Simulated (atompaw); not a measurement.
Building the PAW (atompaw) potential for europium (Eu) (LDA (PW92), scalar-relativistic).

atompaw 4.2.0.5 input, output lines left out:

```
Eu 63
LDA-PW scalarrelativistic loggrid 2001 logderivrange -5 5 251
6 6 5 4 0 0
6 0 1.75
6 1 0.25
5 2 0
4 3 7
0 0 0
c
c
c
c
v
v
c
c
c
v
v
c
c
v
v
3
2.00 2.00 1.55 1.75
n
n
y
3.4
n
y
1.9
n
custom rrkj vanderbiltortho besselshape
4 0 ultrasoft
1.70
2.00
2.00
0.75
2.00
0.85
1.30
1.30
```

(1) Is a potential produced?

Results:

(1) No. atompaw 4.2.0.5 stopped with "atompaw: The overlap operator has at least one negative eigenvalue!": the overlap operator built from these waves and projectors is not positive definite.

Run time: the atompaw run behind this lasted 31 s of wall time on one thread (processor not recorded).
